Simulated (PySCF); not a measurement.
Method: PBE-D3(BJ)/def2-TZVP // B3LYP-D3(BJ)/def2-SVP run with PySCF 2.14.0. Isolated molecules, 0 K electronic values unless said otherwise. One relaxed conformer stands for a flexible species; it need not be the lowest. Excitations are Tamm–Dancoff values on a coarser integration grid. The basis has no diffuse functions, so Rydberg states are missing or too high.

Reference species: [B(CH3)3(H2O)] (neutral, multiplicity 1).

```yaml
S1 excitation (TDA): 5.54 eV
S1–T1 gap (TDA): 0.08 eV
```

Changed species: [B(CH3)3(CH3OH)] (adduct with CH3OH; the reference has adduct with H2O).

Problem. What does the change do to the S1 excitation (TDA) and S1–T1 gap (TDA)?

Solution. the S1 excitation (TDA) goes up by 0.20 eV, to 5.74 eV; the S1–T1 gap (TDA) is nearly the same.
